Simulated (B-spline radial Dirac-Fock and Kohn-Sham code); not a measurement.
**Elastic scattering of 1.68 keV electrons by neutral polonium**

Level of theory: relativistic (Dirac) partial waves in the static field of the Dirac-Fock atom with Furness-McCarthy exchange, without polarisation or absorption potentials; a B-spline atomic structure program.

Input file task.json (cfg lists n, l and occupation; rrms is the nuclear radius in fm):

```json
{"items": [{
  "Z": 84,
  "q": 0,
  "cfg": [[1, 0, 2], [2, 0, 2], [2, 1, 6], [3, 0, 2], [3, 1, 6], [3, 2, 10], [4, 0, 2], [4, 1, 6], [4, 2, 10], [4, 3, 14], [5, 0, 2], [5, 1, 6], [5, 2, 10], [6, 0, 2], [6, 1, 4]],
  "A": 209,
  "rrms": 5.5628,
  "do": "elastic",
  "energies": [[1680.0, 0]],
  "theta": [5, 10, 15, 20, 25, 30, 35, 40, 45, 50, 55, 60, 65, 70, 75, 80, 85, 90, 95, 100, 105, 110, 115, 120, 125, 130, 135, 140, 145, 150, 155, 160, 165, 170, 175]
}]}
```

Run with: `python xray2_run.py task.json out`

```
θ (°)  dσ/dΩ (a₀²/sr)  Sherman function
    5            77.2             0.000
   10            14.6             0.001
   15            4.40             0.005
   20            1.92             0.009
   25            1.07             0.005
   30           0.667            -0.010
   35           0.433            -0.033
   40           0.298            -0.051
   45           0.220            -0.049
   50           0.176            -0.016
   55           0.149             0.038
   60           0.130             0.094
   65           0.112             0.136
   70          0.0915             0.156
   75          0.0685             0.145
   80          0.0466             0.076
   85          0.0311            -0.103
   90          0.0272            -0.317
   95          0.0369            -0.312
  100          0.0584            -0.195
  105          0.0852            -0.098
  110           0.108            -0.031
  115           0.117             0.018
  120           0.107             0.062
  125          0.0793             0.113
  130          0.0417             0.196
  135         0.00996             0.412
  140         0.00271            -0.945
  145          0.0368            -0.288
  150           0.122            -0.151
  155           0.256            -0.094
  160           0.425            -0.063
  165           0.604            -0.042
  170           0.763            -0.026
  175           0.872            -0.012
```

The total elastic cross section is 9.00 a₀², the first transport cross section 1.62 a₀² and the second, weighted with (3/2) sin²θ, 1.49 a₀². The mean deflection is ⟨1 − cos θ⟩ = 0.180, and 7.9 % of the collisions scatter beyond 90°.

On this grid of angles the cross section has minima near 90°, 140°, from interference among the few low partial waves with large phase shifts.

Phase shifts modulo π (rad) for κ = −1 to −5: 0.693, -1.387, -0.159, 1.188, -0.243.

Values without a named source are computed, but for edge energies of neutral atoms, which are taken from tables.
